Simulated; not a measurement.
Br III, 33 electrons, occupied as [Ar] 3d10 4s2 4p3 (the NIST ground configuration).

All-electron calculation, Dirac Kohn-Sham, PBE, spin-unpolarised, spherical densities, point nucleus; open shells are shared between the two j in proportion to 2j + 1. Program: a radial shooting solver on a logarithmic mesh with Libxc functionals.

Energy parts (hartree):
| part | energy |
|---|---|
| total | -2605.29284 |
| kinetic | 2671.62974 |
| electron-nucleus | -6264.16830 |
| Hartree | 1078.73731 |
| exchange-correlation | -91.49159 |

Orbitals (lengths in bohr, moments of r in powers of bohr; <r^-3> diverges for s and p1/2; r(90%) holds 90 % of the orbital's charge):
\begin{tabular}{lrrrr}
orbital & occ. & eigenvalue (hartree) & <r^-3> & r(90%) \\ \hline
1s1/2 & 2 & -490.1644 & - & 0.0764 \\
2s1/2 & 2 & -64.55284 & - & 0.293 \\
2p1/2 & 2 & -58.21932 & - & 0.266 \\
2p3/2 & 4 & -56.47342 & 1298 & 0.272 \\
3s1/2 & 2 & -9.63183 & - & 0.821 \\
3p1/2 & 2 & -7.42938 & - & 0.850 \\
3p3/2 & 4 & -7.17803 & 188.7 & 0.866 \\
3d3/2 & 4 & -3.35914 & 23.89 & 0.966 \\
3d5/2 & 6 & -3.31915 & 23.10 & 0.973 \\
4s1/2 & 2 & -1.53719 & - & 2.34 \\
4p1/2 & 1 & -1.05323 & - & 2.74 \\
4p3/2 & 2 & -1.02941 & 17.99 & 2.78 \\
4d3/2 & 0 & -0.42344 & 1.017 & 4.49 \\
4d5/2 & 0 & -0.42179 & 0.9895 & 4.51 \\
5s1/2 & 0 & -0.44137 & - & 5.61 \\
\end{tabular}

The highest occupied level is 4p3/2 at -28.012 eV. The density falls to 0.001 e/bohr^3 at r = 3.54 bohr. Summed over all electrons, <r^2> = 25.08 bohr^2, which gives a Langevin (diamagnetic) susceptibility term of -19.9 x 10^-6 cm^3/mol. For comparison, the ionisation energy in NIST's Atomic Spectra Database is 34.87 eV (measured). In exact Kohn-Sham theory the highest level is minus the ionisation energy, but local and semilocal functionals leave it too shallow, through self-interaction and a potential that decays too fast; potentials with the right tail come closer.

Run on one thread of a shared host, so times are rough (Arm Neoverse V2): 0.12 s of CPU time, 0.12 s wall, 14 iterations on 2541 mesh points.

Beside tabulated values, note that spin-unpolarised runs miss the spin-polarisation part of the exchange energy of open shells.
